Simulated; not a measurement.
Someone meant to run HF/pcseg-1 on HAl, singlet, at a GFN2-xTB geometry (such geometries of metal compounds can be far from the true shape).

The program was given this input:
Input:
```yaml
crystal:
  periodic: [false, false, false]
  atoms:
    - {symbol: Al, position_ang: [-0.00000000, -0.00000000, -0.11521965]}
    - {symbol: H, position_ang: [0.00000000, 0.00000000, 1.49785545]}
basis:
  gaussian:
    orbitals: pcseg-1.json
hamiltonian:
  xc: hf
total_charge: 0.5
```
The basis file holds pcseg-1 in the JSON format of the Basis Set Exchange.

The log (banner, timings and long lists left out):

```
Error: invalid value for `total_charge`: a molecule in open space takes a whole number
```

### Question
Find the mistake and give the fix.

### Answer
The charge isn't a whole number. The program stops before any SCF cycle: `Error: invalid value for 'total_charge': a molecule in open space takes a whole number`. Mend: a whole number.
```diff
   xc: hf
-total_charge: 0.5
```
The mended run converges to -242.42938 Eh.
